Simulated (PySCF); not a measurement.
# A survey of ³¹P NMR shifts

[PySCF: GFN2-xTB structure; GIAO PBE0/pcSseg-1 shieldings; non-relativistic; in vacuum; one computed conformer; fast rotation and ring inversion assumed for equivalent nuclei]

Shieldings were converted by a linear fit to measured shifts: ³¹P (scatter 18.1 ppm rms vs H3PO4, solution or neat liquid). A few per cent of atoms miss by over 2 rms, more outside the fitted compound classes.

Q: Give the ³¹P shifts of `Cc1cpc(Cl)pc1C`.

A: 
```
                                               compound                                         environment  δ (ppm)
[CH3:1][c:2]1[cH:3][p:4][c:5]([Cl:6])[p:7][c:8]1[CH3:9]  P7: phosphorus bonded to 2 C, in a 6-membered ring    222.2
[CH3:1][c:2]1[cH:3][p:4][c:5]([Cl:6])[p:7][c:8]1[CH3:9]  P4: phosphorus bonded to 2 C, in a 6-membered ring    214.4
```

Q: Order these by ³¹P shift, lowest first.
A. C#CCn1cpc([SiH3])c1C
B. [SiH3]N=P12C=CC(C=C1)C=C2
C. C#Cc1ccpc(Cl)c1
D. N#Cc1cpccn1
E. N#Cc1cnccp1

A: B (-19.6 ppm, phosphorus bonded to 3 C, N, in a 6-membered ring), A (129.0 ppm, phosphorus bonded to 2 C, in a 5-membered ring), C (198.1 ppm, phosphorus bonded to 2 C, in a 6-membered ring), D (233.8 ppm, phosphorus bonded to 2 C, in a 6-membered ring), E (256.5 ppm, phosphorus bonded to 2 C, in a 6-membered ring).

Timing: 6 timed runs behind this (PBE0/pcSseg-1 NMR shielding; inputs of 11 to 20 atoms) took 36 s to 2.6 min of wall time each (median 43 s), on one thread of AMD EPYC 9B45 or Arm Neoverse V2 (where recorded). Some hosts were shared with other jobs.
